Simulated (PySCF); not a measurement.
Averaged over atoms made equivalent by symmetry, fast rotation or ring inversion, relativity neglected, single conformer, in vacuum. NMR shieldings at PBE0/pcSseg-1/GIAO; structure optimised with GFN2-xTB; PySCF.

Referencing at the same level of theory: ¹H and ¹³C against TMS. Shifts are as computed. Against solution values, carbons near 30 ppm lie about +3 ppm off and those near 130 ppm about +5 ppm; carbons on Cl a further +6 ppm. Of 1211 compounds with measured shifts, 218 miss one by over three times the rms of a fit or turn the order of signals round; such compounds aren't used in these exercises. Carbons bonded to Cl come out too deshielded.

(1) Order these molecules by the shift of their most shielded carbon-bound hydrogen, lowest δ first.
A. C=C[C@H]1CN([SiH3])N=C1C
B. FC(F)[SiH2]O[SiH2]O[SiH3]
C. C=CC(=C)C(Cl)Cl
D. C=C(C)[C@@H]1C[SiH2]1

(2) Order these molecules by the shift of their most deshielded carbon-bound hydrogen, lowest δ first.
A. C=C[C@H]1CN([SiH3])N=C1C
B. FC(F)[SiH2]O[SiH2]O[SiH3]
C. C=C(C)[C@@H]1C[SiH2]1

(3) How many ¹³C and ¹H signals does each give (equivalence by symmetry and fast rotation, but not about amide C–N or C=N bonds)? `FC(F)[SiH2]O[SiH2]O[SiH3]`, `C=C(C)[C@@H]1C[SiH2]1`, `C=CC(=C)C(Cl)Cl`, `C=C[C@H]1CN([SiH3])N=C1C`

Results:

(1) D (0.82 ppm, hydrogen on a three-membered-ring carbon), A (1.94 ppm, hydrogen on a methyl carbon), C (5.24 ppm, hydrogen on a terminal =CH2 carbon), B (6.58 ppm, hydrogen on an sp3 CH bonded to 2 F and Si).

(2) C (5.18 ppm, hydrogen on a terminal =CH2 carbon), A (5.89 ppm, hydrogen on an alkene CH), B (6.58 ppm, hydrogen on an sp3 CH bonded to 2 F and Si).

(3) FC(F)[SiH2]O[SiH2]O[SiH3]: 1 C, 4 H; C=C(C)[C@@H]1C[SiH2]1: 5 C, 8 H; C=CC(=C)C(Cl)Cl: 5 C, 6 H; C=C[C@H]1CN([SiH3])N=C1C: 6 C, 8 H.

Time and hardware: 4 timed runs behind this (PBE0/pcSseg-1 NMR shielding; inputs of 13 to 21 atoms) took 28 to 44 s of wall time each, on one thread of Arm Neoverse N1 or Arm Neoverse V2 (where recorded). Some hosts were shared with other jobs.
